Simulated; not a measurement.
Results of a calculation; reference values are marked as such.
Question: The lawrencium ion Lr83+, configuration [Ar] 3d2. Code: a radial shooting solver on a logarithmic mesh with Libxc functionals. Model: scalar-relativistic Kohn-Sham, SCAN, spin-polarised, spherical densities, finite nucleus; open shells are filled with parallel spins first (spin-orbit coupling, left out, can overturn this in heavy ions); meta-GGA in the generalised Kohn-Sham scheme; Fermi nuclear charge, rms radius 5.95 fm (estimated from 0.836 A^(1/3) + 0.57 fm). Some entries of the table are withheld. Estimate them.

| orbital | occ. | eigenvalue (eV) | <r> (bohr) | <1/r> (bohr^-1) |
|---|---|---|---|---|
| 1s up | 1 | -161430.4 | 0.01142 | 153.0 |
| 1s down | 1 | -161429.9 | 0.01142 | 153.0 |
| 2s up | 1 | -37512.44 | 0.04762 | 36.38 |
| 2s down | 1 | -37492.10 | 0.04760 | 36.41 |
| 2p up | 3 | (1) | 0.04595 | 28.17 |
| 2p down | 3 | (2) | 0.04592 | 28.19 |
| 3s up | 1 | -14489.94 | (3) | 13.88 |
| 3s down | 1 | -14462.18 | (4) | 13.86 |
| 3p up | 3 | -12716.87 | 0.1234 | 11.63 |
| 3p down | 3 | -12690.99 | 0.1236 | 11.61 |
| 3d up | 2 | (5) | 0.1113 | 10.62 |

Answer: 
(1) 2p up eigenvalue (eV): -31239.97
(2) 2p down eigenvalue (eV): -31221.36
(3) 3s up <r> (bohr): 0.1188
(4) 3s down <r> (bohr): 0.1189
(5) 3d up eigenvalue (eV): -11625.36

Run time: the calculation behind this took 0.15 s (wall time) on one thread (processor not recorded).
